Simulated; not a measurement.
Program: an electronic-structure code.

The input (input.yaml):

```yaml
crystal:
  periodic: [false, false, false]
  atoms:
    - { symbol: Ga, position_ang: [-0.000422, 0.140768, 0.00134] }
    - { symbol: C, position_ang: [-0.034291, -0.070159, 1.965355] }
    - { symbol: H, position_ang: [-1.048963, -0.311599, 2.339434] }
    - { symbol: H, position_ang: [0.659334, -0.877195, 2.27885] }
    - { symbol: H, position_ang: [0.307875, 0.864774, 2.455227] }
    - { symbol: H, position_ang: [1.260424, 0.449427, -0.895334] }
    - { symbol: "N", position_ang: [-1.575514, -0.029443, -0.914504] }
    - { symbol: H, position_ang: [-2.478915, -0.227801, -0.48062] }
    - { symbol: H, position_ang: [-1.662029, 0.061228, -1.928248] }
basis:
  gaussian: { orbitals: def2-SVP }
hamiltonian:
  xc: pbe
md:
  timestep: 0.25
  n_steps: 25
  ensemble: nve_milne
  temperature: 300.0
  initial_velocities: maxwell_boltzmann
  seed: 573215
  masses: [{ species: Ga, mass: 0.0 }]
```

Run as:

```bash
$ dft run input.yaml --threads 1 --pin off --max-ram 2048MiB --backend cpu --events-out ev --progress --plain --runs-dir out
```

**Question.** What happens when this is run?

**Answer.** The program refused the input.

```
Error: invalid value for `md.masses[].mass`: must be finite and > 0; got 0 u
```

Run time: the PBE/def2-SVP dynamics run behind this (9 atoms in its input) lasted 0.02 s of wall time on one thread of Arm Neoverse V2. The host was shared, and the program was a development build.
